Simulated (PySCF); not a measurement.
Species: C₃H₈Al (charge -1).
SMILES: `C=C[CH2][AlH3-]`

Torsions of this conformer, `[CH2:1]=[CH:2][CH2:3][AlH3-:4]`: C1–C2–C3–Al4 -105°.

The closed-shell ground state was solved at several levels (PySCF, density fitting, gas phase, non-relativistic). The structure is a single PBE0-D3(BJ)/def2-SVP conformer in the gas phase; no vibrational or solvent corrections. The geometry's basis has no diffuse functions, a weakness for an anion. No diffuse functions stand in pcSseg-1 and pcSseg-2, which bears on an anion's orbital energies.

```csv
level,basis functions,HOMO (eV),LUMO (eV),gap (eV)
PBE0/pcSseg-1,115,-1.81,4.72,6.53
CAM-B3LYP/def2-SVPD,148,-3.15,4.51,7.66
```

(1) What might B3LYP/pcSseg-2 (263 basis functions) give for the same quantities?

(2) Over all these levels, which gives the widest orbital gap and which the narrowest?

## Answers

(1) HOMO -1.70 eV, LUMO 4.02 eV, gap 5.72 eV.

(2) CAM-B3LYP/def2-SVPD (range-separated hybrid) has the widest, 7.66 eV, and B3LYP/pcSseg-2 (global hybrid, 20 % exact exchange) the narrowest, 5.72 eV. Functional and basis both differ between the two, so the spread mixes both effects.

Wall times with 12 atoms in the input: PBE0/pcSseg-1 NMR shielding, 6.9 s; B3LYP/pcSseg-2 NMR shielding, 22 s; TDDFT CAM-B3LYP/def2-SVPD, 87 s. They ran on one thread (processor not recorded). The times give a sense of scale, and aren't a controlled comparison.
